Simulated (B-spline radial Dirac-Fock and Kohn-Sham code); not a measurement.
## Run log: Mt

ΔSCF core binding energies without Breit or QED terms, calculated with an atomic code on a B-spline grid. Keys: rel is the Hamiltonian (dirac, or spin-free x2c and nr, where L3 and M5 stand for the whole 2p and 3d shells), method is hf or an exchange,correlation pair (spin-unpolarised, also for the hole states), nuc the nuclear model, radius_factor scales its radius, rmax is the box in bohr, h the logarithmic mesh step, order the B-spline order, points the quadrature points per cell, c_factor scales the speed of light, and damp, ndamp, maxit and tol steer the iteration. The run stops when the commutator error falls below 10·tol·max(1, Z/10), or the numerical noise floor, and the energy has settled to about 1e-8 Ha; the virial ratio is −V/T.

Input (task.json):

```json
{"items": [{"Z": 109, "q": 0, "cfg": [[1, 0, 2], [2, 0, 2], [2, 1, 6], [3, 0, 2], [3, 1, 6], [3, 2, 10], [4, 0, 2], [4, 1, 6], [4, 2, 10], [4, 3, 14], [5, 0, 2], [5, 1, 6], [5, 2, 10], [5, 3, 14], [6, 0, 2], [6, 1, 6], [6, 2, 7], [7, 0, 2]], "A": 277, "rrms": 6.0196, "do": "settings", "holes": ["K", "L3", "M5"],
  "settings": [{"rel": "dirac", "method": "hf", "nuc": "fermi", "radius_factor": 1.0, "rmax": 80.0, "h": 0.3, "order": 8, "points": 10, "c_factor": 1.0, "maxit": 60, "damp": 0.5, "ndamp": 3, "tol": 1e-08}]}]}
```

Command: `python xray2_run.py task.json out`

Ground-state iterations:

```
iter   energy (Ha)        error
   1   -43918.92002500  7.83e+00
   2   -43924.34125836  4.96e-01
   3   -43925.64347771  1.57e-01
   4   -43925.67140730  6.81e-02
   5   -43925.67507303  1.17e-02
   6   -43925.67537227  1.65e-03
   7   -43925.67538527  1.55e-04
   8   -43925.67538554  3.20e-05
   9   -43925.67538555  1.89e-05
  10   -43925.67538556  7.17e-07
```

The ground state converged in 10 iterations, with total energy -43925.67539 Ha, virial ratio 1.72252 and highest orbital energy -9.55 eV. ΔSCF binding energies: K (1s) 178677.9 eV, L3 (2p3/2) 25644.6 eV, M5 (3d5/2) 5744.8 eV.
